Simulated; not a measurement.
The numbers below are computed, except where a source is named.
Fractional charge and spin in the 7s shell of livermorium: the spin-up occupation runs from 0 to 1 and the spin-down occupation from 0 to 1; the fullest corner is Lv, [Rn] 5f14 6d10 7p(up 2, down 2) 7s(up 1, down 1). Level of theory: scalar-relativistic Kohn-Sham, LDA (Slater exchange, Perdew-Wang correlation), spin-polarised, spherical densities, point nucleus (a radial shooting solver on a logarithmic mesh with Libxc functionals). Energy (eV) minus the two flat planes that join the four corners (they meet along the diagonal where the two added fractions sum to one electron); zero is where a piecewise linear energy would lie.

| down \ up | 0 | 0.5 | 1 |
|---|---|---|---|
| 0 | 0.000 | -1.247 | 0.000 |
| 0.5 | -1.247 | 0.147 | -1.130 |
| 1 | 0.000 | -1.130 | 0.000 |

Corners above the fullest one (they belong to Lv+ and the next ion): (up 1, down 0) 26.665 eV, (up 0, down 1) 26.665 eV, (up 0, down 0) 63.450 eV. With half an added electron in each spin the energy lies 0.147 eV from the planes, and with half an added electron in spin up alone -1.247 eV. The planes are only a guide here: the flat-plane condition holds for ground states with one frontier orbital, while this shell lies below other occupied shells, so the corners above the fullest one are inner-hole states and not the ground states of those ions.

Cost: 6 timed runs behind this took 0.4 to 0.41 s of wall time each (median 0.4 s), on one thread (processor not recorded).
